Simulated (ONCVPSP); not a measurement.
Plane-wave convergence, ONCV potential for beryllium

ONCVPSP 4.0.1 input, shortened (lines: element, Z, core and valence counts, functional; n l f; lmax; l rc ep ncon nbas qcut; lloc lpopt rc5 dvloc0; l nproj debl; icmod fcfact rcfact), PBEsol, scalar-relativistic:

```
  Be 4.00    1    1  -116133      upf
    1    0    2.00
    2    0    2.00
    2
    0    1.50    0.00    5    9    3.40
    1    1.20    0.05    4    7    6.50
    2    1.40    0.02    5    8    6.10
    1    5    1.20    0.00
    0    1    2.90
    1    0    3.00
    2    2    1.20
    0    0.00    0.00
```

Task: For each optimised wave give the share of its norm inside rc, the residual kinetic energy above qcut (Ha) and the cutoffs (Ha) for errors of 10, 1, 0.1 and 0.01 mHa per electron.

Result:

| wave | norm inside rc | residual KE | 10 mHa | 1 mHa | 0.1 mHa | 0.01 mHa |
| --- | --- | --- | --- | --- | --- | --- |
| 2s | 0.145 | 1.2e-03 | 2.8 | 5.9 | 17.5 | 80.0 |
| p projector 1 | 0.154 | 4.1e-04 | 9.4 | 17.8 | 43.9 | 92.3 |
| d projector 1 | 0.000 | 1.6e-04 | 0.0 | 0.1 | 106.1 | not reached |
| d projector 2 | 0.047 | 7.7e-05 | 3.8 | 8.4 | 17.4 | 27.8 |

The occupied waves need 5.9 Ha and 18 Ha for 1 and 0.1 mHa. Rows with under 1 % of the norm inside rc give no meaningful cutoff. The cutoffs count occupied waves only; projector 1 of the p channel, the hardest unoccupied one, needs 18 Ha at the loose tolerance. 1 of 4 tests not solved or not reliable.

The ONCVPSP run behind this took 2.2 s of wall time on one thread (processor not recorded).
